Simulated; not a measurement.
The radium ion Ra2+ inside a hard spherical wall (all orbitals vanish at R), configuration held at [Rn] and not refilled when levels cross. Method: scalar-relativistic Kohn-Sham, LDA (Slater exchange, Perdew-Wang correlation), spin-unpolarised, spherical densities, finite nucleus; Fermi nuclear charge, rms radius 5.7211 fm; computed with a radial shooting solver on a logarithmic mesh with Libxc functionals. Eigenvalues in eV, with the zero of energy where the potential of the charges vanishes at infinity; a dash marks a level that is unbound or too diffuse for the functional's potential to be trusted. A positive occupied level is held by the wall or, in an anion where self-interaction has pushed it up, behind a barrier. The pressure on the wall is -dE/dV.

[
 {"R (bohr)": "free", "E (hartree)": "-24949.6265", "kinetic (hartree)": "28803.812", "e(5p)": "-172.15", "e(5d)": "-81.773", "e(6s)": "-47.513", "e(6p)": "-28.870", "e(7s, empty)": "-12.653", "e(6d, empty)": "-11.803", "pressure (GPa)": "0"},
 {"R (bohr)": "15", "E (hartree)": "-24949.6265", "kinetic (hartree)": "28803.812", "e(5p)": "-172.15", "e(5d)": "-81.773", "e(6s)": "-47.513", "e(6p)": "-28.870", "e(7s, empty)": "-12.653", "e(6d, empty)": "-11.803", "pressure (GPa)": "< 0.0001"},
 {"R (bohr)": "7", "E (hartree)": "-24949.6264", "kinetic (hartree)": "28803.814", "e(5p)": "-172.15", "e(5d)": "-81.766", "e(6s)": "-47.507", "e(6p)": "-28.864", "e(7s, empty)": "-12.299", "e(6d, empty)": "-11.676", "pressure (GPa)": "0.0183"},
 {"R (bohr)": "5", "E (hartree)": "-24949.6073", "kinetic (hartree)": "28804.016", "e(5p)": "-171.69", "e(5d)": "-81.325", "e(6s)": "-47.146", "e(6p)": "-28.479", "e(7s, empty)": "-8.519", "e(6d, empty)": "-10.085", "pressure (GPa)": "4.15"},
 {"R (bohr)": "4", "E (hartree)": "-24949.4421", "kinetic (hartree)": "28805.288", "e(5p)": "-169.52", "e(5d)": "-79.241", "e(6s)": "-45.446", "e(6p)": "-26.460", "e(7s, empty)": "1.690", "e(6d, empty)": "-5.382", "pressure (GPa)": "59.6"},
 {"R (bohr)": "3.5", "E (hartree)": "-24949.0712", "kinetic (hartree)": "28807.621", "e(5p)": "-166.40", "e(5d)": "-76.276", "e(6s)": "-42.899", "e(6p)": "-23.166", "e(7s, empty)": "14.798", "e(6d, empty)": "0.896", "pressure (GPa)": "233"},
 {"R (bohr)": "3", "E (hartree)": "-24947.9508", "kinetic (hartree)": "28813.634", "e(5p)": "-160.15", "e(5d)": "-70.425", "e(6s)": "-37.181", "e(6p)": "-15.410", "e(7s, empty)": "41.488", "e(6d, empty)": "14.117", "pressure (GPa)": "970"},
 {"R (bohr)": "2.5", "E (hartree)": "-24944.3849", "kinetic (hartree)": "28830.264", "e(5p)": "-147.61", "e(5d)": "-58.742", "e(6s)": "-22.867", "e(6p)": "4.119", "e(7s, empty)": "99.303", "e(6d, empty)": "44.067", "pressure (GPa)": "4610"}
]

Cost: 8 timed runs behind this took 0.16 to 0.19 s of wall time each (median 0.17 s), on one thread (processor not recorded).
